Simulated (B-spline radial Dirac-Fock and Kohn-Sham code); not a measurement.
# X-ray scattering factor of Cd⁴⁶⁺

System: cadmium as Cd⁴⁶⁺ in the configuration 1s2.

Calculated with a radial atomic solver, using Dirac-Fock densities. f₀ is the Fourier transform of the spherical electron density, S the Waller-Hartree incoherent function, and s = sin θ/λ. The electron scattering factor follows from the Mott-Bethe formula f_e = 0.023934 Å⁻¹·(Z − f₀)/s².

```tsv
s (Å⁻¹)	f₀	S	f_e (Å)
0	2.000	0.000	–
0.05	2.000	0.000	440.386
0.07	2.000	0.000	224.687
0.08	2.000	0.000	172.026
0.09	2.000	0.000	135.922
0.11	2.000	0.000	90.989
0.14	2.000	0.001	56.172
0.16	2.000	0.001	43.007
0.2	1.999	0.001	27.525
0.24	1.999	0.002	19.114
0.29	1.998	0.003	13.092
0.35	1.998	0.004	8.988
0.42	1.997	0.006	6.242
0.5	1.995	0.009	4.404
0.6	1.993	0.013	3.059
0.72	1.991	0.019	2.124
0.87	1.986	0.027	1.455
1.05	1.980	0.039	0.999
1.26	1.972	0.056	0.694
1.52	1.959	0.082	0.477
1.83	1.941	0.117	0.329
2.2	1.915	0.166	0.228
2.65	1.879	0.235	0.157
```

f₀ starts at the number of electrons, 2. The sum of ⟨r²⟩ over the electrons is 0.002458 bohr². For an ion f_e diverges as s goes to zero, because of the net charge.
